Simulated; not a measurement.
Basis sets compared for SiMeF3 (CH3F3Si). Charge 0, multiplicity 1. Geometry PBE-D4/def2-SVP. The program on 4 threads of Arm Neoverse V2 on a shared host; times are rough, and most runs start from earlier orbitals.

Cartesian coordinates in Å:
```
Si 0.153 0.347 -0.752
C -0.182 -0.413 0.895
H -0.881 0.218 1.479
H 0.757 -0.520 1.472
H -0.635 -1.417 0.775
F 1.184 -0.545 -1.628
F 0.804 1.824 -0.613
F -1.200 0.506 -1.629
```

B3LYP takes the VWN-RPA correlation.

Binding counts from free atoms (Si triplet, C triplet, H doublet, F doublet) in the same basis, without a counterpoise term.

```csv
level,functions,energy (Eh),HOMO (eV),LUMO (eV),binding per atom (eV),wall time
PBE-D4/def2-SVP,89,-628.2934,-8.77,0.19,4.43,0.6 s
B3LYP-D4/6-31G,55,-629.0006,-10.45,0.30,3.90,0.6 s
PBE0-D4/def2-SVP,89,-628.3301,-10.46,1.09,4.32,0.75 s
```

Task: Estimate the rows for PBE-D4/def2-TZVP (with forces), B3LYP-D4/def2-TZVP, PBE0-D4/def2-TZVP.

Result: 
```
                         level  functions  energy (Eh)  HOMO (eV)  LUMO (eV)  binding per atom (eV)  wall time
PBE-D4/def2-TZVP (with forces)        179    -628.8362      -8.98      -0.21                   4.46      1.4 s
            B3LYP-D4/def2-TZVP        179    -629.3550     -10.31       0.30                   4.38      1.5 s
             PBE0-D4/def2-TZVP        179    -628.8689     -10.55       0.67                   4.36      1.6 s
```
